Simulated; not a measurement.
Radius at which the density falls to 0.001 e/bohr^3 (bohr) across the periodic table, ions of charge +2 in their NIST ground configurations, period by period with the f blocks last; some elements are not shown. Method: scalar-relativistic Kohn-Sham, PBEsol, spin-polarised, spherical densities, finite nucleus; open shells are filled with parallel spins first (spin-orbit coupling, left out, can overturn this in heavy ions); Fermi nuclear charge, rms radius of each element as measured or else 0.836 A^(1/3) + 0.57 fm; computed with a radial shooting solver on a logarithmic mesh with Libxc functionals.

Be 1.48  B 2.85  C 2.79  N 2.68  O 2.56  F 2.45  Ne 2.37
Mg 2.21  Al 3.36  Si 3.43  P 3.45  S 3.37  Cl 3.27  Ar 3.18
K 3.08  Ca 2.98  Sc 3.10  Ti 3.13  V 3.12  Cr 3.09  Mn 3.04  Fe 3.03  Co 3.00  Ni 2.96  Cu 2.92  Zn 2.88  Ga 3.28  Ge 3.40  As 3.55  Se 3.56  Br 3.51  Kr 3.47
Rb 3.40  Sr 3.33  Zr 3.62  Nb 3.61  Mo 3.57  Tc 3.51  Ru 3.47  Rh 3.41  Pd 3.35  Ag 3.29  Cd 3.24  In 3.55  Sn 3.68  Sb 3.86  Te 3.90  I 3.88  Xe 3.85
Cs 3.80  Ba 3.73  Lu 4.03  Hf 3.69  Ta 3.72  W 3.70  Re 3.66  Os 3.64  Ir 3.60  Pt 3.55  Au 3.50  Hg 3.44  Tl 3.60  Pb 3.67  Bi 3.91  Po 4.00  At 4.00  Rn 4.00
Fr 3.96  Ra 3.91  Lr 4.01  Rf 4.24  Db 4.07  Sg 4.04  Bh 3.99  Hs 3.94
La 3.91  Ce 3.67  Pr 3.63  Nd 3.59  Pm 3.55  Sm 3.51  Eu 3.47  Gd 3.67  Tb 3.42  Dy 3.39  Ho 3.36  Er 3.34  Tm 3.31  Yb 3.29
Ac 4.52  Th 4.12  Pa 4.07  U 3.82  Np 3.77  Pu 3.72  Am 3.67  Cm 3.64  Bk 3.60  Cf 3.56  Es 3.53  Fm 3.49  Md 3.46  No 3.42

Run times: 103 timed runs behind this needed 0.04 to 2.6 s of wall time each (median 0.22 s), on one thread (processor not recorded).
